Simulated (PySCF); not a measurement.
Intended: H$_{3}$Si$_{2}$, charge +1, singlet, geometry from GFN2-xTB (a state made from the parent by changing its charge), MP2/STO-3G run with PySCF.

The PySCF input:
```python
from pyscf import gto, scf, mp

mol = gto.M(
    atom='''
Si    1.089738   -0.570993    0.155439
Si   -0.960089    0.456843   -0.110172
H     1.988935    0.442265   -0.481897
H    -1.796569    1.600186   -0.547757
H    -2.007452   -0.444354    0.395925
''',
    basis='sto-3g',
    charge=1,
    spin=0,
    verbose=3,
)

mf = scf.RHF(mol)
mf.max_cycle = 4
mf.kernel()

pt = mp.MP2(mf)
pt.kernel()
print('E(MP2) = %.10f' % pt.e_tot)
mf.analyze()
```

Output, abridged:

```
SCF not converged.
SCF energy = -572.661382081982
E(RMP2) = -572.730184967382  E_corr = -0.0688028853996945
E(SCS-RMP2) = -572.740258807887  E_corr = -0.0788767259053057
E(MP2) = -572.7301849674
**** MO energy ****
MO #1   energy= -68.2660109734117  occ= 2
MO #2   energy= -68.1966302256508  occ= 2
MO #3   energy= -6.25241347896423  occ= 2
MO #4   energy= -6.18971304467355  occ= 2
MO #5   energy= -4.27459261020358  occ= 2
MO #6   energy= -4.27362519701145  occ= 2
MO #7   energy= -4.27269594879231  occ= 2
MO #8   energy= -4.20626595285379  occ= 2
MO #9   energy= -4.20574497508605  occ= 2
MO #10  energy= -4.20377169918275  occ= 2
MO #11  energy= -0.927690169399237 occ= 2
MO #12  energy= -0.813716744925078 occ= 2
MO #13  energy= -0.665331250366247 occ= 2
MO #14  energy= -0.592926753080062 occ= 2
MO #15  energy= -0.465540798329644 occ= 2
MO #16  energy= -0.120104906602001 occ= 0
MO #17  energy= 0.00683401926904814 occ= 0
MO #18  energy= 0.0673135736093886 occ= 0
MO #19  energy= 0.259804116608808  occ= 0
MO #20  energy= 0.34521227267471   occ= 0
MO #21  energy= 0.392410524676274  occ= 0
 ** Mulliken atomic charges  **
charge of    0Si =      0.55911
charge of    1Si =      0.69409
charge of    2H =     -0.12361
charge of    3H =     -0.04895
charge of    4H =     -0.08064

WARN: System has nonzero charge 1; the dipole moment is origin-dependent.
Location of origin: [0. 0. 0.]

Dipole moment(X, Y, Z, Debye): -0.76773,  1.08170, -0.43195
```

Question: Find the mistake and give the fix.

Answer: max_cycle is too small for the SCF. The run doesn't converge: `SCF not converged.`. Mend: leave the default of 50.
```diff
 mf = scf.RHF(mol)
-mf.max_cycle = 4
 mf.kernel()
```
The mended run converges to -572.73015 Eh.
